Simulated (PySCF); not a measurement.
Here is a job for PySCF.
```python
from pyscf import gto, scf, dft

mol = gto.Mole()
mol.atom = '''
    C    -2.115472   -0.418797    0.074881
    Se   -0.554195    0.772414   -0.092372
    Se    1.138492   -0.643262    0.069978
    H    -2.072655   -0.923079    1.036731
    H    -3.009808    0.192204    0.006492
    H    -2.090800   -1.147513   -0.731129
'''
mol.basis = 'sto-3g'
mol.charge = 0
mol.spin = 1
mol.verbose = 4
mol.build()

mf = dft.UKS(mol)
mf.xc = 'mn15'
mf.kernel()
```

### Question
Estimate the total energy that MN15/STO-3G in PySCF returns for this input.

### Answer
-4784.032853 Ha

### Question
What is the computed Mulliken (on the basis functions themselves) charges in atom order (MN15/STO-3G)?

### Answer
C1 -0.30, Se2 0.11, Se3 -0.09, H4 0.09, H5 0.09, H6 0.09

### Question
What is the computed nuclear repulsion energy (MN15/STO-3G)?

### Answer
410.2326 Eh

### Question
Predict the dipole moment from MN15/STO-3G.

### Answer
1.79 D

### Question
What is the computed number of basis functions (MN15/STO-3G)?

### Answer
44

### Question
Estimate the HOMO energy that MN15/STO-3G returns for this input.

### Answer
-4.05 eV

These values belong to the state on which the SCF converged, which isn't shown to be the lowest.
